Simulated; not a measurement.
Values are calculated unless marked as measured or tabulated.
Isoelectronic series with 8 electrons, all held in the configuration [He] 2s2 2p4, which need not be the ground one along the series. Code: a radial shooting solver on a logarithmic mesh with Libxc functionals. Model: Dirac Kohn-Sham, LDA (Slater exchange, Perdew-Wang correlation), spin-unpolarised, spherical densities, finite nucleus; open shells fill j = l - 1/2 first; Fermi nuclear charge, rms radius of each element as measured or else 0.836 A^(1/3) + 0.57 fm. Total energies (hartree) and orbital eigenvalues (eV) (* marks an orbital that is empty in some or all of the ions):

| ion | E (hartree) | 3p1/2* | 3s1/2* | 2p3/2 | 2p1/2 | 2s1/2 |
|---|---|---|---|---|---|---|
| Re67+ | -10205.0829 | -7656.336 | -7778.289 | -16614.31 | -18145.11 | -18512.94 |
| Bi75+ | -12823.8842 | -9758.336 | -9901.217 | -20737.94 | -23192.91 | -23625.46 |
| Pa83+ | -15868.3595 | -12214.95 | -12380.39 | -25346.02 | -29167.80 | -29670.99 |
| Es91+ | -19417.8389 | -15091.43 | -15279.12 | -30450.25 | -36278.84 | -36852.02 |
| Bh99+ | -23588.3613 | -18485.44 | -18688.30 | -36063.57 | -44847.45 | -45466.13 |
| Mc107+ | -28555.7070 | -22551.86 | -22741.36 | -42200.13 | -55401.56 | -55962.25 |

Timing: 6 timed runs behind this needed 0.03 to 0.04 s of wall time each (median 0.04 s), on one thread (processor not recorded).
